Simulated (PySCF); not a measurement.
Species: CH2BrF.
Z-matrix (Å and degrees, PBE0-D3(BJ)/def2-TZVP geometry), rows numbered from 1:
```
F 
C   1  1.3514
Br  2  1.9348  1  110.73
H   2  1.0880  1  109.74  3   117.78
H   2  1.0881  1  109.76  3  -117.77
```

The closed-shell ground state was solved at several levels (PySCF, density fitting, gas phase). Geometry: PBE0-D3(BJ)/def2-TZVP; no solvent, vibrations or thermal averaging. Relativistic effects, spin–orbit coupling among them, are left out although an element past zinc is present.

```tsv
level	basis functions	HOMO (eV)	LUMO (eV)	gap (eV)	dipole (D)
CAM-B3LYP/aug-cc-pVTZ	197	-9.71	0.11	9.82	1.78
B97-2/pcSseg-2	163	-8.05	-0.34	7.71	1.80
wB97X-D/aug-cc-pVTZ	197	-10.19	0.78	10.97	1.76
wB97X-D/pcSseg-2	163	-10.19	1.53	11.72	1.82
PBE0/pcSseg-2	163	-8.32	-0.29	8.03	1.81
PBE0/aug-cc-pVTZ	197	-8.32	-0.53	7.79	1.75
```

(1) Estimate the row for KT3/pcSseg-2, a basis of 163 functions; the other rows only guide the guess.

(2) Over all these levels, which gives the widest orbital gap and which the narrowest?

(3) In the pcSseg-2 basis, how does the gap go with the fixed share of exact exchange?

(4) How far do the dipole and the HOMO energy spread over the levels?

## Answers

(1) HOMO -7.08 eV, LUMO -1.35 eV, gap 5.73 eV, dipole 1.70 D.

(2) wB97X-D/pcSseg-2 (range-separated hybrid) has the widest, 11.72 eV, and KT3/pcSseg-2 (GGA) the narrowest, 5.73 eV. The two share the basis. From the narrowest to the widest the HOMO moves by -3.11 eV and the LUMO by +2.88 eV.

(3) KT3 (0 %) 5.73 eV; B97-2 (21 %) 7.71 eV; PBE0 (25 %) 8.03 eV. Each rise in the share widens the gap here.

(4) The dipole runs from 1.70 to 1.82 D (mean 1.78 D) and the HOMO from -10.19 to -7.08 eV.

Wall-clock times with 5 atoms in the input: B97-2/pcSseg-2 NMR shielding, 12 s; KT3/pcSseg-2 NMR shielding, 17 s; wB97X-D/pcSseg-2 NMR shielding, 17 s; PBE0/pcSseg-2 NMR shielding, 19 s; TDDFT CAM-B3LYP/aug-cc-pVTZ, 26 s; TDDFT PBE0/aug-cc-pVTZ, 30 s; TDDFT wB97X-D/aug-cc-pVTZ, 62 s. They ran on one thread of Arm Neoverse N1. The times give a sense of scale, and aren't a controlled comparison. The hosts were shared with other jobs, which can slow a run.
